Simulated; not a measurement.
A geometry optimisation was started from the structure below. Al(Me)(OH) (intended: SMILES [CH3][Al][OH]), all coordinates scaled by 1.25.

```xyz
7

Al     0.8524    -1.0181     0.0776
C     -0.0489     1.1421    -0.9481
H     -1.0290     1.6871    -0.1687
H     -0.5756     0.9555    -2.1947
H      0.9491     2.0684    -1.0632
O      0.1368    -2.1167     1.6798
H     -0.2847    -2.7184     2.6174
```
Charge 0, spin multiplicity 2.

The numbers are results of CAM-B3LYP/def2-TZVP, unrestricted, not measurements.

After 31 energy evaluations the energy has fallen by 549.5 kJ/mol and the intended bonds are there. Against the start: Newly counted as bonds: Al1–C2 (2.56 → 1.97 Å), C2–H3 (1.37 → 1.09 Å), C2–H4 (1.37 → 1.09 Å), C2–H5 (1.37 → 1.09 Å), O6–H7 (1.19 → 0.96 Å). The end point (Cs): minimum.

Final geometry:
```xyz
7

Al     1.0598    -0.5558     0.3028
C     -0.0005     0.8332    -0.6074
H     -0.5763     1.3969     0.1312
H     -0.7076     0.3616    -1.2948
H      0.6132     1.5332    -1.1724
O      0.2748    -1.7358     1.2388
H     -0.6634    -1.8335     1.4019
```

Another start of this set ends 6.46 kJ/mol lower at this level (same bonds; that end against this one: another conformation, C–Al–O–H torsions 180° against 0°; Cs). At the end point <S²> = 0.75. Bonds are judged by distance (1.2 times the sum of covalent radii, 1.32 for bridging hydrogen, 1.5 where pieces are held stiffly; atoms across a flat four-ring of two O, N, S or halogen bridges, and doubly bridged s-block atoms, are not joined).
